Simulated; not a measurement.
The numbers below are computed, except where a source is named.
Pa, configuration [Rn] 5f2 6d1 7s2. Level of theory: scalar-relativistic Kohn-Sham, OLYP, spin-polarised, spherical densities, finite nucleus; open shells are filled with parallel spins first (spin-orbit coupling, left out, can overturn this in heavy ions); Fermi nuclear charge, rms radius 5.6995 fm (a radial shooting solver on a logarithmic mesh with Libxc functionals).

Local quantities along the radius. ELF = 1/(1 + alpha^2) is the electron localisation function; alpha = (tau - tau_W)/tau_unif compares the Pauli kinetic energy density with that of the uniform gas (summed over spins). tau is taken from the large components.

| r (bohr) | ELF | alpha |
|---|---|---|
| 0.001053 | 1.000 | 0.02168 |
| 0.00145 | 0.999 | 0.02548 |
| 0.001997 | 0.999 | 0.03153 |
| 0.002772 | 0.998 | 0.04205 |
| 0.003817 | 0.996 | 0.06085 |
| 0.005257 | 0.990 | 0.09853 |
| 0.007298 | 0.966 | 0.1863 |
| 0.01005 | 0.862 | 0.3997 |
| 0.01384 | 0.559 | 0.8874 |
| 0.01906 | 0.338 | 1.400 |
| 0.02646 | 0.475 | 1.051 |
| 0.03644 | 0.717 | 0.6277 |
| 0.05018 | 0.683 | 0.6819 |
| 0.06965 | 0.377 | 1.286 |
| 0.09592 | 0.501 | 0.9988 |
| 0.1321 | 0.705 | 0.6469 |
| 0.1834 | 0.366 | 1.315 |
| 0.2525 | 0.504 | 0.9920 |
| 0.3478 | 0.708 | 0.6418 |
| 0.4828 | 0.356 | 1.346 |
| 0.6648 | 0.539 | 0.9245 |
| 0.9156 | 0.573 | 0.8631 |
| 1.271 | 0.373 | 1.295 |
| 1.75 | 0.589 | 0.8361 |
| 2.41 | 0.379 | 1.280 |
| 3.346 | 0.234 | 1.810 |
| 4.608 | 0.513 | 0.9742 |
| 6.346 | 0.482 | 1.038 |
| 8.809 | 0.100 | 2.996 |
| 12.13 | 0.002 | 22.66 |

On this mesh the ELF has minima near r = 0.019, 0.082, 0.22, 0.57, 1.3, 3.3 bohr, which separate the shells, and maxima near 0.043 (0.74), 0.13 (0.70), 0.35 (0.71), 0.78 (0.65), 1.8 (0.59), 5.4 (0.56).

Cost: the run behind this needed 0.47 s of wall time on one thread of Arm Neoverse N1. The host was shared with other jobs, which can slow a run.
